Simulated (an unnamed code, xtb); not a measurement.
Breaking the O2–H3 bond in H2O2Pb (SMILES [OH][Pb][OH]) (multiplicity 1 held, fragments rigid). Energies count from the point at 0.966 Å.
Geometry at that point (charge 0, multiplicity 1):
| atom | x (Å) | y (Å) | z (Å) |
|---|---|---|---|
| Pb | 0.0578 | -0.1420 | 0.2238 |
| O | 1.1458 | 1.3095 | -0.8134 |
| H | 0.6459 | 1.6195 | -1.5803 |
| O | -1.5330 | 0.0132 | -1.1585 |
| H | -2.2920 | -0.5579 | -0.9968 |

Restricted levels (R-, RO-) in cc, def2 and unpolarised 6-31G sets keep to the state of the molecule at rest. Unrestricted levels (U-) break spin symmetry where that is lower. Levels need not reach the same state.

Cores are frozen in the correlated methods. Filled d and f shells under p-block atoms count as core.

The values were computed with the unnamed code (Gaussian basis) for Hartree–Fock, density functionals and correlated methods; xtb for the GFN methods. Each number belongs to the level named beside it. In def2 rows elements past Kr take small-core potentials, without spin–orbit coupling. The GFN methods have no spin term and hold the electronic entropy of 300 K.

One of these levels gives 144.67 kcal/mol for the energy at R = 3.093 Å. Name it.
A) R-CCSD(T)/def2-SVP
B) U-MP2/def2-SVP
C) GFN2-xTB
D) U-HF/def2-SVP

C, GFN2-xTB. The others give 86.47 (U-HF/def2-SVP), 121.26 (U-MP2/def2-SVP), 103.77 (R-CCSD(T)/def2-SVP). This far out, coupled cluster on a closed-shell reference breaks down and its perturbative triples pull the energy too low, so the R-CCSD(T) value shows a failure of the method and is not the bond's true energy.

Doubts at one or more of the structures used: a spin-contaminated determinant (U-HF/def2-SVP, U-MP2/def2-SVP); other coupled-cluster roots lie near (R-CCSD(T)/def2-SVP); T1 above 0.05 (R-CCSD(T)/def2-SVP); a restricted determinant that unrestricted orbitals would lower (R-CCSD(T)/def2-SVP).

The unnamed code is a first-principles code.
